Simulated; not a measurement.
Reaction (formal exchange of groups at the Al–N bond): `N=C[NH][AlH][F]` + `CCF` → `F[CH2][AlH][F]` + `CNC=N`

Isolated molecules relaxed with PBE0-D4/def2-TZVP; ΔE leaves out vibrations. CCSD(T)/CBS adds triple-zeta CCSD(T) − MP2 to the extrapolated MP2 energy (def2 sets, frozen cores). DFT in def2-TZVPP. One conformer a species, not always the lowest.

`N=C[NH][AlH][F]`:

Cartesian coordinates in Å:
```
N -1.596 -0.998 0.484
C -0.475 -0.730 1.004
N 0.566 0.025 0.482
Al 0.703 0.877 -1.081
F -0.575 0.793 -2.116
H -1.707 -0.583 -0.442
H -0.268 -1.135 1.999
H 1.352 0.077 1.117
H 2.000 1.674 -1.448
```

`CCF`:

```xyz
8

C    -0.581    0.019   -0.505
C     0.506   -0.031    0.533
F     1.740    0.185   -0.059
H    -1.552   -0.152   -0.034
H    -0.427   -0.749   -1.264
H    -0.603    0.995   -0.994
H     0.547   -1.008    1.026
H     0.370    0.741    1.297
```

`F[CH2][AlH][F]`:

Cartesian coordinates in Å:
```
F -1.002 0.219 1.593
C -0.769 0.393 0.231
Al 0.914 -0.444 -0.372
F 1.860 -1.241 0.714
H -1.631 -0.014 -0.315
H -0.770 1.472 0.022
H 1.398 -0.383 -1.873
```

`CNC=N`:

```xyz
10

C     0.931   -0.622   -0.348
N    -0.478   -0.557   -0.078
C    -1.080    0.580    0.368
N    -0.546    1.682    0.711
H     1.183   -1.620   -0.704
H     1.243    0.105   -1.107
H     1.512   -0.435    0.561
H    -1.068   -1.281   -0.444
H    -2.165    0.483    0.442
H     0.466    1.665    0.599
```

```csv
level,ΔE (kcal/mol),difference from CCSD(T)/CBS
r2SCAN-D4,37.8,-0.9
r2SCANh-D4,38.1,-0.6
r2SCAN0-D4,38.4,-0.3
B2PLYP,38.2,-0.5
r2SCAN0,38.4,-0.3
HF/def2-SVP,40.0,1.3
CCSD/def2-SVP,39.6,0.9
SCS-MP2/def2-TZVPP,39.7,1.0
HF/def2-QZVPP,40.1,1.4
MP2/def2-QZVPP,39.5,0.8
CCSD(T)/CBS,38.7,0
```

Largest T1 diagnostic among the species: 0.014.

Leaving LDA and LC-ωPBE aside and taking each functional with its dispersion term where it has one, the values, not all of them listed here, spread over 4.2 kcal/mol, from revPBE-D4 to BHLYP-D4. From PBE to PBE0 (25 % exact exchange), in def2-TZVPP and without D4, ΔE moves by +1.5 kcal/mol.

CCSD(T)/CBS has its own doubt, a few kJ/mol and more with outer-core shells, so smaller differences from it don't rank the levels.

Wall times of runs on species here (7 to 10 atoms): revPBE-D4/def2-TZVPP single point (4 runs), 1.3 to 2.4 s each; LC-wPBE/def2-TZVPP single point (3 runs), 2.4 to 2.7 s each; CCSD(T)/def2-SVP single point (4 runs), 0.85 to 4.5 s each; r2SCANh-D4/def2-TZVPP single point (4 runs), 2.7 to 4.9 s each; PBE0-D4/def2-TZVP relaxation (4 runs), 9.5 to 31 s each; PBE0-D4/def2-TZVP vibrational analysis (4 runs), 30 s to 2.3 min each. They ran on 2 threads of various AMD EPYC and Arm Neoverse processors (where recorded). Some hosts were shared, so the times are rough. The program was a development build.
